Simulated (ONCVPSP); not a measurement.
## What one change does to a pseudopotential (berkelium (Bk), ONCV)

Bk (Z = 97), optimised norm-conserving Vanderbilt (ONCV), made with ONCVPSP 4.0.1 (PBE, scalar-relativistic). Core [Xe] 4f14 5d10, reference 5f8 6s2 6p6 6d1 7s2. Waves: 6s+7s: rc 2.20 bohr, ncon 3, nbas 6, qcut 5.6 1/bohr, 2 projectors; 6p: rc 2.60 bohr, ncon 3, nbas 6, qcut 4.2 1/bohr, 2 projectors, debl 0.7 Ha; 6d: rc 3.55 bohr, ncon 4, nbas 8, qcut 3.5 1/bohr, 3 projectors, debl 2.4 Ha; 5f: rc 1.20 bohr, ncon 4, nbas 9, qcut 12.2 1/bohr, local. Local part: the f channel. Core correction: Teter function, fcfact 4.5, rcfact 1.65.

In the p channel the program set the typed energies aside and used -0.975, 0.250 Ha.

Change: core correction Teter function, fcfact 4.5, rcfact 1.02.

Cutoffs: the cutoffs (Ha) at which the residual kinetic energy of the hardest occupied pseudo-wave falls to 1 and 0.1 mHa per electron; they do not see the model core or the augmentation charge, which bear on the density cutoff. Errors are all-electron minus pseudo energies relative to the spin-unpolarised reference configuration.

Task: Predict the effect on cutoff, ghosts and configuration errors.

Result: The potential gets neither clearly harder nor softer (64 Ha and 72 Ha → 64 Ha and 72 Ha); both files keep a bound ghost (p, s); of the 4 tests that both files solve, the error grows in 0 and shrinks in 2 by more than 15 % and 0.3 meV (median size 101.9 → 85.6 meV). A model core, the more so a compact one, raises the density cutoff, which this test does not measure.

```tsv
quantity	base	changed
cutoff, loose	64 Ha	64 Ha
cutoff, tight	72 Ha	72 Ha
bound ghosts	s, p	s, p
GHOST(+) flags under 300 eV	d at 166.7 eV	d at 166.7 eV
error for 5f9 6s2 6p6 6d0 7s2, meV [ΔE -4.22 eV]	-101	-91
error for 5f9 6s2 6p6 6d0 7s1, meV [ΔE 2.31 eV]	-103	-89
error for 5f9 6s2 6p6 6d0 7s0, meV [ΔE 14.49 eV]	-109	-82
error for 5f9 6s2 6p6 6d1 7s1, meV [ΔE -1.17 eV]	-58	-46
s: phases at 2.24 bohr within 0.05 rad from the reference energy up to (Ha; the scan ends near 5)	4.2	4.2
p: phases at 2.65 bohr within 0.05 rad from the reference energy up to (Ha; the scan ends near 5)	3.8	3.8
d: phases at 3.61 bohr within 0.05 rad from the reference energy up to (Ha; the scan ends near 5)	0.7	0.7
f: phases at 1.22 bohr within 0.05 rad from the reference energy up to (Ha; the scan ends near 5)	to the end of the scan	to the end of the scan
rms error of d²Exc/dni dnj with the model core, mHa	2.43	2.64
```

 A true bound ghost makes a file unfit for plane-wave use even where its test errors are small: the radial tests pick states by their node count and pass the ghost by.

Of two timed runs behind this, the shorter took 8.5 s of wall time and the longer 9.3 s, on one thread (processor not recorded).
